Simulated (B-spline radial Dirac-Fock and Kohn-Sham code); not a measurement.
Photoionisation of protactinium ions at Al Kα (taken as 1486.9 eV)

Model: Dirac-Hartree-Slater photoionisation with all multipoles and Dirac-Fock thresholds. Program: a B-spline atomic structure program. Cross sections in kb; a dash marks an empty subshell or a threshold above the photon energy.

```
 ion     configuration  total  4d5/2  5d5/2  5f7/2  6p3/2  6d3/2
  Pa  [Rn] 5f2 6d1 7s2   1304    233   44.9   3.45   4.94  0.246
Pa²⁺      [Rn] 5f2 6d1   1303    233   44.8   3.50   4.99  0.280
Pa⁴⁺          [Rn] 5f1   1302    233   45.4   2.04   5.79      –
```

Values without a named source are computed, but for edge energies of neutral atoms, which are taken from tables.
